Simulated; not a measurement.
Trial structure: C2H6Si3, drawn as C1=[SiH][SiH]=[SiH]C1.

```xyz
11

C      0.3568    -1.2771    -0.2885
Si     1.4834     0.2307    -0.1840
Si     0.4312     1.8721     0.2774
Si    -1.4302     0.7166     0.3496
C     -1.0702    -0.8834     0.0014
H      0.4207    -1.7102    -1.3080
H      0.6893    -2.0329     0.4526
H      2.9358     0.2068    -0.4100
H      0.8164     3.2771     0.4761
H     -2.7765     1.2260     0.6483
H     -1.8567    -1.6257    -0.0147
```
Charge 0, spin multiplicity 1.

Question: Where does a relaxation with PBE0/def2-TZVP, restricted take it?

Answer: After 8 energy evaluations the energy has fallen by 37.97 kJ/mol and the intended bonds are there. The end point (Cs): first-order saddle, 88i cm⁻¹. The lowest imaginary mode moves mainly H9, H6, H7, H8. The symmetry of the start probably held the run here.
Displaced along the imaginary mode, the structure relaxes by a further 0.95 kJ/mol and now the bonds are those of the previous point (now against before: another conformation, C–C–Si–Si torsions 6/15° against 0°). The end point (C1): minimum.

Final geometry:
Distances (Å): C1–Si2 1.884, C1–C5 1.496, C1–H6 1.102, C1–H7 1.100, Si2–Si3 2.159, Si2–H8 1.484, Si3–Si4 2.268, Si3–H9 1.479, Si4–C5 1.728, Si4–H10 1.482, C5–H11 1.086; angles (°): Si2–C1–C5 114.4, Si2–C1–H6 105.7, Si2–C1–H7 108.6, C5–C1–H6 111.3, C5–C1–H7 111.4, H6–C1–H7 104.9, C1–Si2–Si3 106.3, C1–Si2–H8 116.7, Si3–Si2–H8 131.8, Si2–Si3–Si4 90.4, Si2–Si3–H9 131.3, Si4–Si3–H9 129.0, Si3–Si4–C5 106.4, Si3–Si4–H10 129.8, C5–Si4–H10 123.1, C1–C5–Si4 119.8, C1–C5–H11 117.0, Si4–C5–H11 123.1.

Another start of this set ends 68.5 kJ/mol lower at this level (bonds 3 C–H, 4 C–Si, 3 H–Si, 2 Si–Si; C1). Bonds are judged by distance (1.2 times the sum of covalent radii, 1.32 for bridging hydrogen, 1.5 where pieces are held stiffly; atoms across a flat four-ring of two O, N, S or halogen bridges, and doubly bridged s-block atoms, are not joined).
